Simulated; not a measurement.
Values are calculated unless marked as measured or tabulated.
Rn LXXXV, 2 electrons, occupied as 2s2 (not the ground configuration). Level of theory: scalar-relativistic Kohn-Sham, PBE, spin-polarised, spherical densities, finite nucleus; Fermi nuclear charge, rms radius 5.6915 fm (a radial shooting solver on a logarithmic mesh with Libxc functionals).

Normalised radial functions P(r) = r R(r), r in bohr:

r               2s
0.0009274   0.9798
0.001115    1.1098
0.001351    1.2582
0.001624    1.4116
0.001952    1.5738
0.002365    1.7487
0.002842    1.9159
0.003417    2.0743
0.004107    2.2125
0.004976    2.3186
0.005981    2.3636
0.00719     2.3288
0.008642    2.1874
0.01047     1.8957
0.01259     1.4519
0.01513     0.8317
0.01819     0.0383
0.02204    -0.9404
0.02649    -1.9517
0.03184    -2.9246
0.03858    -3.7472
0.04637    -4.2015
0.05574    -4.2243
0.067      -3.8011
0.08118    -2.9927
0.09758    -2.0686
0.1173     -1.2191
0.141      -0.5956
0.1708     -0.2224
0.2053     -0.0659

2s: eigenvalue -28566 eV, 1 radial node at r = 0.0183 bohr, <r> = 0.0599 bohr, 90 % of the charge inside 0.0928 bohr.

Run time: the calculation behind this took 0.06 s of wall time on one thread (processor not recorded).
